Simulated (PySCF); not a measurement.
Two probes of the same atoms: core binding energy and nuclear shielding

Species: C7H13O (charge +1).
Cartesian coordinates in Å at the PBE0-D3(BJ)/def2-SVP level; atoms count from 1:
```
atom  x, y, z in Å
C1    -1.4327   -1.9411    0.7305
C2    -0.9854   -0.7389    0.2668
O3    -1.7505    0.3087   -0.0323
C4    -3.1553    0.2190    0.1327
C5     0.4204   -0.5006    0.0308
C6     1.4706   -1.4780    0.3135
C7     0.7840    0.8059   -0.5195
C8     2.2364    1.1202   -0.7969
H9    -0.7426   -2.7526    0.9520
H10   -2.4942   -2.1383    0.8911
H11   -3.5773   -0.5676   -0.5138
H12   -3.5609    1.1913   -0.1668
H13   -3.4156    0.0230    1.1855
H14    2.0547   -1.6432   -0.6108
H15    1.1455   -2.4364    0.7248
H16    2.2006   -1.0084    0.9994
H17    0.3004    1.5492    0.1525
H18    0.1345    0.9396   -1.4127
H19    2.3217    2.1371   -1.2017
H20    2.8512    1.0787    0.1144
H21    2.6739    0.4356   -1.5388
```

Binding energies: delta-SCF UKS SCAN, pcX-2 on the ionised atom, pcseg-1 elsewhere, spin-free X2C in PySCF. Shieldings: GIAO PBE0/pcSseg-1, non-relativistic, same geometry.

```json
{"atom": "C1", "isotropic shielding (ppm)": "39.7"}
{"atom": "C2", "isotropic shielding (ppm)": "17.2"}
{"atom": "C4", "isotropic shielding (ppm)": "126.5"}
{"atom": "C6", "isotropic shielding (ppm)": "149.7"}
{"atom": "C7", "isotropic shielding (ppm)": "132.1"}
{"atom": "C8", "isotropic shielding (ppm)": "173.7"}
```

Question: What are the C 1s binding energies of these atoms?

Answer: 
```
atom                 environment  C 1s (eV)  isotropic shielding (ppm)
  C8               methyl carbon     294.81                      173.7
  C1  carbon bonded to C and 2 H     295.10                       39.7
  C7            chain CH2 carbon     295.60                      132.1
  C6               methyl carbon     295.91                      149.7
  C4              methoxy carbon     296.55                      126.5
  C2  carbon bonded to 2 C and O     297.49                       17.2
```

Question: Among the listed atoms, is the one with the highest binding energy also the least shielded?

Answer: Yes: C2 has both (297.49 eV, 17.2 ppm).

Over these 6 sites the two quantities correlate at r = -0.50. By binding energy: C8 < C1 < C7 < C6 < C4 < C2. By shielding: C2 < C1 < C4 < C7 < C6 < C8.

The species carries charge +1, so core ionisation leaves charge +2. The structure is a single PBE0-D3(BJ)/def2-SVP conformer in the gas phase; no vibrational or solvent corrections.

Time and hardware: of two timed runs behind this (inputs of 21 atoms), the shorter took 31 s of wall time and the longer 3.2 min, on one thread (processor not recorded). Of these: PBE0/pcSseg-1 NMR shielding, 31 s.
